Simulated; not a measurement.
The plutonium ion Pu37+, 57 electrons, occupied as [Kr] 4d10 4f11.

All-electron calculation, Dirac Kohn-Sham, LB94 model potential, spin-unpolarised, spherical densities, finite nucleus; open shells fill j = l - 1/2 first; Fermi nuclear charge, rms radius 5.8948 fm. Program: a radial shooting solver on a logarithmic mesh with Libxc functionals.

Energy parts (eV):
kinetic: 980019.27
electron-nucleus: -1969879.34
Hartree: 214291.48
(The LB94 potential has no energy functional, so no total or exchange-correlation energy is given.)

Orbitals (lengths in bohr, moments of r in powers of bohr; r(90%) holds 90 % of the orbital's charge):
1s1/2: occ. 2; eigenvalue (eV) -123577.9; <r^2> 0.0002459; r(90%) 0.0245; <r^4> 1.740e-07
2s1/2: occ. 2; eigenvalue (eV) -24361.46; <r^2> 0.003603; r(90%) 0.0865; <r^4> 0.00002327
2p1/2: occ. 2; eigenvalue (eV) -23603.44; <r^2> 0.002463; r(90%) 0.0747; <r^4> 0.00001315
2p3/2: occ. 4; eigenvalue (eV) -19307.69; <r^2> 0.003622; r(90%) 0.0886; <r^4> 0.00002580
3s1/2: occ. 2; eigenvalue (eV) -7155.642; <r^2> 0.02322; r(90%) 0.210; <r^4> 0.0008178
3p1/2: occ. 2; eigenvalue (eV) -6801.441; <r^2> 0.02075; r(90%) 0.201; <r^4> 0.0006872
3p3/2: occ. 4; eigenvalue (eV) -5801.381; <r^2> 0.02673; r(90%) 0.227; <r^4> 0.001115
3d3/2: occ. 4; eigenvalue (eV) -5230.988; <r^2> 0.01997; r(90%) 0.203; <r^4> 0.0006986
3d5/2: occ. 6; eigenvalue (eV) -5029.670; <r^2> 0.02155; r(90%) 0.210; <r^4> 0.0008015
4s1/2: occ. 2; eigenvalue (eV) -2735.303; <r^2> 0.1040; r(90%) 0.434; <r^4> 0.01534
4p1/2: occ. 2; eigenvalue (eV) -2573.104; <r^2> 0.1026; r(90%) 0.434; <r^4> 0.01525
4p3/2: occ. 4; eigenvalue (eV) -2296.552; <r^2> 0.1266; r(90%) 0.480; <r^4> 0.02294
4d3/2: occ. 4; eigenvalue (eV) -2035.325; <r^2> 0.1223; r(90%) 0.480; <r^4> 0.02244
4d5/2: occ. 6; eigenvalue (eV) -1982.950; <r^2> 0.1293; r(90%) 0.493; <r^4> 0.02496
4f5/2: occ. 6; eigenvalue (eV) -1645.301; <r^2> 0.1132; r(90%) 0.477; <r^4> 0.02114
4f7/2: occ. 5; eigenvalue (eV) -1630.375; <r^2> 0.1161; r(90%) 0.482; <r^4> 0.02215

The highest occupied level is 4f7/2 at -1630.4 eV. The density falls to 0.001 e/bohr^3 at r = 1.03 bohr. For comparison, the ionisation energy in NIST's Atomic Spectra Database is 1580 eV (theoretical). In exact Kohn-Sham theory the highest level is minus the ionisation energy; the functional's error, spin-orbit coupling or QED terms that a run lacks, the filling of open shells and the uncertainty of a tabulated value can all part the two. Summed over all electrons, <r^2> = 3.876 bohr^2, which gives a Langevin (diamagnetic) susceptibility term of -3.07 x 10^-6 cm^3/mol.

Beside tabulated values, note that spin-unpolarised runs miss the spin-polarisation part of the exchange energy of open shells.

The calculation behind this took 0.13 s (wall time) on one thread (processor not recorded).
